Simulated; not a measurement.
Reactions of `COB(O)Br`.

Program: an electronic-structure code. Geometries: PBE0-D4/def2-TZVP. ΔE: electronic, gas phase. CCSD(T)/CBS adds triple-zeta CCSD(T) − MP2 to the extrapolated MP2 energy (def2 sets, frozen cores). This one scheme is used for every species. Functionals use def2-TZVPP. For Br outer-core shells are correlated without core-valence functions, which leaves a few kJ/mol of doubt a bond. Scalar relativity is left out up to krypton. One conformer a species, not always the lowest.

```csv
reaction,ωB97M-V (kJ/mol),PBE-D4 (kJ/mol),MP2/CBS(def2) (kJ/mol),CCSD/CBS(def2) (kJ/mol),CCSD(T)/CBS(def2) (kJ/mol)
`COB(O)Br` + CH₃OH → `COB(O)OC` + HBr,-50,-41,-40,-50,-47
`COB(O)Br` + `BC(=O)O` → `BC(=O)OC` + `OB(O)Br`,-9,-8,-10,-10,-10
`COB(O)Br` + HCl → `COB(O)Cl` + HBr,-9,-8,-4,-6,-6
`COB(O)Br` + NH₃ → `COB(N)O` + HBr,-15,-9,-5,-14,-11
`COB(O)Br` + H₂S → `COB(S)Br` + H₂O,67,55,52,62,58
`COB(O)Br` + CH₄ → `COB(C)Br` + H₂O,120,114,112,114,113
`COB(O)Br` + silanol → `OB(Br)O[SiH3]` + CH₃OH,0,0,0,-2,-1
`COB(O)Br` + CH₃OH → `COB(Br)OC` + H₂O,-4,-2,-9,-7,-8
`COB(O)Br` + H–F → `OB(F)Br` + CH₃OH,-7,-7,4,-3,-1
`COB(O)Br` + dimethylamine → `CN(C)B(O)Br` + CH₃OH,10,7,3,8,6
```

Largest T1 diagnostic: 0.019, for `BC(=O)O`.

Wall times of runs on species here: PBE0-D4/def2-TZVP vibrational analysis (21 runs), 0.8 s to 5.1 min each. They ran on 2 to 4 threads of various AMD EPYC, Arm Neoverse and Intel Xeon processors (where recorded), plus one NVIDIA H100 GPU for 2 of the runs. Some shared hosts and GPUs; development build.
